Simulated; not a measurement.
Results of a calculation; reference values are marked as such.
All-electron atom: Fm IV in [Rn] 5f11 (the NIST ground configuration).

Level of theory: scalar-relativistic Kohn-Sham, Slater X-alpha with alpha = 0.851, spin-polarised, spherical densities, finite nucleus; open shells are filled with parallel spins first (spin-orbit coupling, left out, can overturn this in heavy ions); Fermi nuclear charge, rms radius 5.89 fm (estimated from 0.836 A^(1/3) + 0.57 fm) (a radial shooting solver on a logarithmic mesh with Libxc functionals).

Energy parts (hartree):
| part | energy |
|---|---|
| total | -34809.8723 |
| kinetic | 42523.8622 |
| electron-nucleus | -89391.9234 |
| Hartree | 12727.7503 |
| exchange | -669.5614 |

Orbitals (lengths in bohr, moments of r in powers of bohr):
orbital  occ.  eigenvalue (hartree)       <r^4>      <r^2>   <1/r>
1s down     1             -5248.670   1.237e-07  0.0002048   143.8
1s up       1             -5248.670   1.237e-07  0.0002048   143.8
2s up       1             -1017.123  0.00001616   0.003020   33.98
2s down     1             -1017.122  0.00001616   0.003020   33.98
2p up       3             -818.6782  0.00001614   0.002836   26.95
2p down     3             -818.6770  0.00001614   0.002836   26.95
3s up       1             -264.9030   0.0005671    0.01937   12.42
3s down     1             -264.8812   0.0005671    0.01937   12.42
3p up       3             -210.7978   0.0007244    0.02152   10.48
3p down     3             -210.7748   0.0007244    0.02152   10.48
3d up       5             -169.7204   0.0005656    0.01805   9.617
3d down     5             -169.7017   0.0005655    0.01805   9.618
4s up       1             -71.70848     0.01095    0.08763   5.454
4s down     1             -71.69243     0.01094    0.08763   5.453
4p up       3             -54.05693     0.01589     0.1047   4.683
4p down     3             -54.04185     0.01588     0.1047   4.683
4d up       5             -38.38090     0.01943     0.1130   4.227
4d down     5             -38.36414     0.01940     0.1129   4.227
4f up       7             -22.52389     0.01954     0.1064   3.891
4f down     7             -22.50074     0.01949     0.1063   3.892
5s up       1             -17.47123      0.1768     0.3561   2.530
5s down     1             -17.40041      0.1759     0.3552   2.535
5p up       3             -11.78529      0.2997     0.4595   2.149
5p down     3             -11.69864      0.2984     0.4584   2.153
5d up       5              -6.39334      0.5681     0.6162   1.809
5d down     5              -6.29597      0.5675     0.6152   1.812
6s up       1              -3.43658       3.983      1.671   1.087
6s down     1              -3.35413       4.091      1.691   1.080
6p up       3              -2.06692       9.793      2.584  0.8517
6p down     3              -2.00836       10.27      2.640  0.8411
5f up       7              -1.45803       3.090      1.264   1.283
5f down     4              -1.36462       3.364      1.303   1.273

The highest occupied level is 5f down at -37.133 eV. The spin density at the nucleus is -16.52 e/bohr^3 (1s 0.02, 2s -4.21, 3s -17.98, 4s 12.08, 5s -64.80, 6s 58.36). Spin moment in Bohr magnetons: 3. The electron density at the nucleus is 1.366e+07 e/bohr^3 (large components only). Summed over all electrons, <r^2> = 46.51 bohr^2, which gives a Langevin (diamagnetic) susceptibility term of -36.8 x 10^-6 cm^3/mol.

Run time: the run behind this took 0.48 s on one thread (processor not recorded).
